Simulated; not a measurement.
Input (PBE/def2-TZVPD):

Input:
```yaml
crystal:
  periodic: [false, false, false]
  atoms:
    - {symbol: Si, position_ang: [-0.36500329, -0.33486679, -0.05555181]}
    - {symbol: O, position_ang: [-1.47066482, -1.34923935, -0.22382837]}
    - {symbol: Cl, position_ang: [-0.40165457, 1.56710758, -0.72588034]}
    - {symbol: Cl, position_ang: [1.39432308, -0.65639877, 0.87695989]}
basis:
  gaussian:
    orbitals: def2-TZVPD
hamiltonian:
  xc: {name: PBE}
total_charge: 1
magnetization: {spin_polarized: true, initial_magnetization: 1}
```

Output:

```
Functional definition: PBE
integrals: 0.11 GiB planned
1019 factors; their error is unknown
mean field: 0.81 GiB planned
mean field evaluation 1: about -34927.6425 eV, gradient 7.2e1 eV
mean field evaluation 2: about -34690.0755 eV, gradient 1.5e2 eV
mean field evaluation 4: about -34943.2269 eV, gradient 3.0e1 eV
mean field evaluation 8: about -34947.6830 eV, gradient 1.1e0 eV
mean field evaluation 16: about -34947.6792 eV, gradient 7.5e-4 eV
mean field evaluation 32: about -34946.1050 eV, gradient 1.8e-5 eV
mean field evaluation 64: about -34946.5071 eV, gradient 1.6e0 eV
mean field evaluation 96: about -34947.2235 eV, gradient 6.8e0 eV
mean field -34947.67920425 eV, -1284.3035223683 hartree, gradient 2.4e-5 eV, S^2 0.754045; 11 other end points of the search recorded, 0 dependent functions left out
reference -34947.67925772 eV, -1284.3035243335 hartree; 28, 27 occupied and 147, 148 virtual orbitals, 1019 factors
Total energy: -34947.67925772 eV, -1284.3035243335 hartree
```

This state (charge 1, doublet) is run at the relaxed geometry of the species with charge 0 and multiplicity 1.
